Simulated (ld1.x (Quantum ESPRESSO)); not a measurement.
The numbers below are computed, except where a source is named.
Hardness and transferability of assorted potentials

Generated with ld1.x 7.5 (TM, RRKJ, ultrasoft, PAW), atompaw 4.2 or ONCVPSP 4.0.1. The cutoff is in Ry: for ld1.x and atompaw files where the sum of valence levels is converged to 10 mRy in a Bessel basis, for ONCV files where the hardest occupied wave has 1 mHa per electron of residual kinetic energy. The error is the largest all-electron minus pseudo excitation energy over each file’s own test configurations (ionisations up to +4, promotions, holes and added fractions of an electron), all of which were solved. The labels leave out finer settings (local radius, basis sizes, second energies), which also bear on the numbers. Spin-polarised tests are not counted. The rows are a selection from randomly drawn settings: files with unsolved tests, undetermined cutoffs or missed reference levels are left out.

A true bound ghost makes a file unfit for plane-wave use even where its test errors are small: the radial tests pick states by their node count and pass the ghost by.

```csv
element,potential,cutoff (Ry),largest error (meV),bound ghosts
H,"PAW, PBE, scalar-relativistic, rc 1.15/1.05 (sp), local smoothed, core correction no, reference 1s0.75",15,0.0,none
He,"TM, PBE, non-relativistic, rc 0.65/0.60 (sp), local smoothed, core correction no, reference 1s2",120,+9.0,none
Li,"TM semilocal, PW91, non-relativistic, rc 3.05/4.20/3.85 (spd), local d, core correction no, reference 2s1 2p0",6,+5.1,none
Ti,"TM semilocal, PBEsol, scalar-relativistic, rc 2.40/1.40/1.70 (spd), local d, core correction yes, reference 3p6 3d2 4s2 4p0",70,+84,none
V,"PAW, LDA (PZ), scalar-relativistic, rc 1.35/2.18/1.85 (spd), local smoothed, core correction yes, reference 3s2 3p6 3d3 4s1.5 4p0.5",30,-6.3,none
Xe,"ultrasoft, LDA (PZ), scalar-relativistic, rc 1.85/2.20/2.20 (spd), local d, core correction yes, reference 5s2 5p6",12,-188,none
W,"TM, PBE, scalar-relativistic, rc 2.75/2.60/2.50 (spd), local s, core correction no, reference 5d4 6s1.5 6p0",30,+84,none
Bi,"TM, PW91, fully relativistic, rc 1.60/2.05/1.80 (spd), local d, core correction yes, reference 6s2 6p1",50,-445,"s, p3/2, p1/2"
Po,"TM, PBE, scalar-relativistic, rc 1.85/1.80 (sp), local smoothed, core correction no, reference 6s1.5 6p4.5",35,-11,"s, p, d"
```

Fill in the row for Au: RRKJ, LDA (PZ), fully relativistic, rc 1.60/1.85/1.70/1.75 (spdf), local s, core correction no, reference 5p6 5d8 6s0 6p0.

cutoff 40 Ry, largest error -445 meV, bound ghosts: none.

Timing: 10 timed runs behind this took 0.26 to 2.5 s of wall time each (median 1.8 s), on one thread (processor not recorded).
